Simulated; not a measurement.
Reactions of BClFGeH$_{3}$, SMILES `F[B](Cl)[GeH3]`.

Computed with an electronic-structure code on PBE0-D4/def2-TZVP structures; ΔE is electronic, products minus reactants. CBS: MP2 limit from def2 TZ/QZ plus the TZ coupled-cluster correction, frozen cores. This one scheme is used for every species, atoms too. Functionals use def2-TZVPP. Open shells (•) are unrestricted, without spin–orbit coupling. Spin–orbit coupling would lower the free atoms: a little for B, Cl, F; clearly for Ge. Bonds to Ge are less sure, by a few kJ/mol each and by 10 to 20 or more in all where they break to atoms, as the def2 sets lack core-valence functions. Scalar relativity is left out up to krypton. One conformer a species, not always the lowest.

```json
{"reaction": "`F[B](Cl)[GeH3]` + CH₃OH → `OC[B](Cl)[GeH3]` + H–F", "PBE0-D4 (eV)": "1.38", "r2SCAN-D4 (eV)": "1.47"}
{"reaction": "`F[B](Cl)[GeH3]` → `F[B]Cl`• + `[GeH3]`•", "PBE0-D4 (eV)": "3.56", "r2SCAN-D4 (eV)": "3.41"}
{"reaction": "`F[B](Cl)[GeH3]` + H₂O → `O[B](F)[GeH3]` + HCl", "PBE0-D4 (eV)": "-0.51", "r2SCAN-D4 (eV)": "-0.54"}
{"reaction": "`F[B](Cl)[GeH3]` + H–F → `FB(F)Cl` + GeH₄", "PBE0-D4 (eV)": "-1.51", "r2SCAN-D4 (eV)": "-1.62"}
{"reaction": "`F[B](Cl)[GeH3]` + `CCO` → `CCOB(F)Cl` + GeH₄", "PBE0-D4 (eV)": "-1.53", "r2SCAN-D4 (eV)": "-1.60"}
{"reaction": "`F[B](Cl)[GeH3]` + `[CH3][AlH2]` → `[CH3][AlH][B](F)[GeH3]` + HCl", "PBE0-D4 (eV)": "1.43", "r2SCAN-D4 (eV)": "1.52"}
{"reaction": "`F[B](Cl)[GeH3]` + `N=C=O` → `O=C=NB(F)Cl` + GeH₄", "PBE0-D4 (eV)": "-1.13", "r2SCAN-D4 (eV)": "-1.17"}
{"reaction": "`F[B](Cl)[GeH3]` + CH₄ → `C[B](F)[GeH3]` + HCl", "PBE0-D4 (eV)": "0.95", "r2SCAN-D4 (eV)": "1.00"}
{"reaction": "`F[B](Cl)[GeH3]` + CH₃OH → `COB(F)Cl` + GeH₄", "PBE0-D4 (eV)": "-1.51", "r2SCAN-D4 (eV)": "-1.58"}
{"reaction": "`F[B](Cl)[GeH3]` → B• + Cl• + F• + Ge• + 3 H•", "PBE0-D4 (eV)": "23.42", "r2SCAN-D4 (eV)": "23.74"}
```

Task: Give the CCSD(T)/CBS values in the same order. (Best estimate.)

Result: Computed: 1.37, 3.76, -0.51, -1.48, -1.55, 1.43, -1.10, 0.95, -1.51, 23.49 eV.

Largest T1 diagnostic: 0.018, for `N=C=O`.

Wall-clock times of runs on species here (2 to 12 atoms): PBE0-D4/def2-TZVPP single point (20 runs), 0.15 to 4.7 s each; r2SCAN-D4/def2-TZVPP single point (20 runs), 0.45 to 9.5 s each; CCSD(T)/def2-TZVPP single point (20 runs), 0.25 s to 6.3 min each; PBE0-D4/def2-TZVP relaxation (20 runs), 0.65 to 94 s each; PBE0-D4/def2-TZVP vibrational analysis (18 runs), 0.8 s to 3.2 min each. They ran on 2 to 4 threads of various AMD EPYC and Arm Neoverse processors (where recorded). Some hosts were shared, so the times are rough. The program was a development build.
